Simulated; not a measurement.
Results of a calculation; reference values are marked as such.
Species: Fr12+. Configuration: [Xe] 4f14 5d7 (the NIST ground configuration). Level of theory: Dirac Kohn-Sham, BLYP, spin-unpolarised, spherical densities, finite nucleus; open shells fill j = l - 1/2 first; Fermi nuclear charge, rms radius 5.6951 fm (a radial shooting solver on a logarithmic mesh with Libxc functionals).

Unscreened Slater integrals over Kohn-Sham orbitals (eV). Large and small components are both included.

\begin{tabular}{lr}
integral & value \\ \hline
F0(5d5/2,5d5/2) & 25.372 \\
F2(5d5/2,5d5/2) & 13.585 \\
F4(5d5/2,5d5/2) & 9.2997 \\
F0(5d5/2,5d3/2) & 25.672 \\
F2(5d5/2,5d3/2) & 13.727 \\
G2(5d5/2,5d3/2) & 13.696 \\
G4(5d5/2,5d3/2) & 9.3760 \\
F0(5d5/2,5p3/2) & 26.944 \\
F2(5d5/2,5p3/2) & 14.257 \\
G1(5d5/2,5p3/2) & 17.869 \\
G3(5d5/2,5p3/2) & 11.318 \\
F0(5d5/2,5p1/2) & 27.856 \\
G3(5d5/2,5p1/2) & 10.548 \\
F0(5d3/2,5d3/2) & 25.987 \\
F2(5d3/2,5d3/2) & 13.898 \\
F0(5d3/2,5p3/2) & 27.325 \\
F2(5d3/2,5p3/2) & 14.542 \\
G1(5d3/2,5p3/2) & 18.384 \\
G3(5d3/2,5p3/2) & 11.651 \\
F0(5d3/2,5p1/2) & 28.295 \\
G1(5d3/2,5p1/2) & 17.515 \\
F0(5p3/2,5p3/2) & 28.953 \\
F2(5p3/2,5p3/2) & 15.693 \\
F0(5p3/2,5p1/2) & 30.176 \\
G2(5p3/2,5p1/2) & 15.682 \\
F0(5p1/2,5p1/2) & 31.658 \\
\end{tabular}

The calculation behind this needed 0.21 s on one thread (processor not recorded).
